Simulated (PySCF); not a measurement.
**[Dy(CO3)2]− at several levels of theory**

Computed with PySCF 2.14.0 (density fitting, no spin-orbit coupling) at the geometry relaxed with PBE:

```xyz
9
[Dy(CO3)2]− (singlet in the valence; each metal's 4f electrons, 9 of them, lie in its core potential, out of spins and levels)
Dy    0.0000    0.0000    0.0000
O     0.8004    0.8004    1.8646
O    -0.8004   -0.8004    1.8646
C     0.0000    0.0000    2.6315
O     0.0000    0.0000    3.8533
O     0.8004   -0.8004   -1.8646
O    -0.8004    0.8004   -1.8646
C     0.0000    0.0000   -2.6315
O     0.0000    0.0000   -3.8533
```

| level | basis | state | HOMO (eV) | gap (eV) | charge on Dy1 (e) | population of f-type functions on Dy1 (polarisation alone where 4f lies in the core) | dipole about the centre of mass (D) | largest force component (eV/Å) |
| --- | --- | --- | --- | --- | --- | --- | --- | --- |
| PBE | Dy lcecp-1-SVP with ECP55, O def2-SVP, C def2-SVP | singlet | -1.53 | 2.71 | 0.82 | 0.08 | 0.00 | 0.02 |
| r2SCAN | the same | singlet | -1.96 | 3.47 | 1.03 | 0.08 | 0.00 | 0.75 |
| CAM-B3LYP | the same | singlet | -4.73 | 7.23 | 1.01 | 0.08 | 0.00 | 1.42 |
| PBE0 | the same | singlet | -3.32 | 5.13 | 1.05 | 0.08 | 0.00 | 1.29 |
| PBE | Dy lcecp-1-TZVP with ECP55, O def2-TZVP, C def2-TZVP | singlet | -1.89 | 2.88 | 1.31 | 0.09 | 0.00 | 0.38 |

In the lcecp rows the 4f levels are missing from HOMO and gap, and the state counts the valence alone.

Charges are Mulliken's, which hang on the basis. The relaxation used the grid (50, 194), these runs (75, 302) or, all-electron (x2c bases, spin-free X2C Hamiltonian), (99, 590).

Question: What does TPSS with Dy lcecp-1-SVP with ECP55, O def2-SVP, C def2-SVP give here?

Answer: state singlet, HOMO (eV) -1.63, gap (eV) 3.06, charge on Dy1 (e) 0.94, population of f-type functions on Dy1 (polarisation alone where 4f lies in the core) 0.08, dipole about the centre of mass (D) 0.00, largest force component (eV/Å) 0.11. Time: 8.7 s on 4 threads of Arm Neoverse V2, with other jobs on the host, from an already converged density.

In the first row's basis the gap widens with exact exchange: 2.7 to 3.5 eV for PBE, TPSS, r2SCAN (none); 5.1 eV for PBE0 (a fixed share); 7.2 eV for CAM-B3LYP (rising or full at long range).

An lcecp potential fixes the number of 4f electrons, so in runs with it no electron can move into or out of that shell.
